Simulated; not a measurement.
[closo-1-(CN)B8H7]2- (CH7B8N²⁻). The state is a singlet with charge -2. Geometry PBE0-D4/def2-SVPD; atoms count from 1.

```xyz
17

B    -1.160   -0.068   -0.535
B     0.141    0.161   -1.469
B     0.943    0.792    1.261
B     1.111   -0.813    1.102
B    -0.056    1.276   -0.048
B     0.206   -1.226   -0.297
B    -0.575   -0.167    1.074
B     1.455    0.188   -0.366
C    -2.640   -0.182   -0.942
N    -3.762   -0.267   -1.259
H     0.230    0.290   -2.673
H     1.390    1.574    2.081
H     1.725   -1.631    1.762
H    -0.354    2.452   -0.181
H     0.151   -2.390   -0.662
H    -1.386   -0.341    1.968
H     2.580    0.351   -0.817
```

A multiply charged anion in the gas phase is held together partly by the finite basis. The highest occupied level of the charge -2 singlet lies above zero (up to 2.47 eV). The electron is either unbound and held by the finite basis, or the level is raised by self-interaction error.

Question: Estimate the Mulliken populations from the PBE0/def2-TZVPD orbitals of the program.

Answer: 
```json
{"atom": "B1", "charge (e)": "0.38"}
{"atom": "B2", "charge (e)": "0.90"}
{"atom": "B3", "charge (e)": "0.70"}
{"atom": "B4", "charge (e)": "0.70"}
{"atom": "B5", "charge (e)": "-0.73"}
{"atom": "B6", "charge (e)": "-0.73"}
{"atom": "B7", "charge (e)": "-0.65"}
{"atom": "B8", "charge (e)": "-0.88"}
{"atom": "C9", "charge (e)": "0.05"}
{"atom": "N10", "charge (e)": "-0.75"}
{"atom": "H11", "charge (e)": "-0.14"}
{"atom": "H12", "charge (e)": "-0.17"}
{"atom": "H13", "charge (e)": "-0.17"}
{"atom": "H14", "charge (e)": "-0.13"}
{"atom": "H15", "charge (e)": "-0.13"}
{"atom": "H16", "charge (e)": "-0.11"}
{"atom": "H17", "charge (e)": "-0.14"}
```
Mulliken values depend strongly on the basis. With diffuse functions, as here, like atoms can get unlike values, and bond orders can come out too low or too high.

Question: And the Mayer bond orders between heavy atoms (over 0.3)?

Answer: B1–B2 0.90 (1.62 Å); B1–C9 0.94 (1.54 Å); B2–B7 0.40 (2.66 Å); B2–B8 0.45 (1.72 Å); B3–B4 0.93 (1.62 Å); B3–B6 0.31 (2.65 Å); B3–B7 0.36 (1.81 Å); B4–B5 0.31 (2.65 Å); B4–B7 0.36 (1.81 Å); B5–B6 1.45 (2.53 Å); B5–B7 1.29 (1.90 Å); B5–B8 1.53 (1.89 Å); B6–B7 1.29 (1.90 Å); B6–B8 1.53 (1.89 Å); B7–B8 1.51 (2.51 Å); C9–N10 2.37 (1.17 Å).
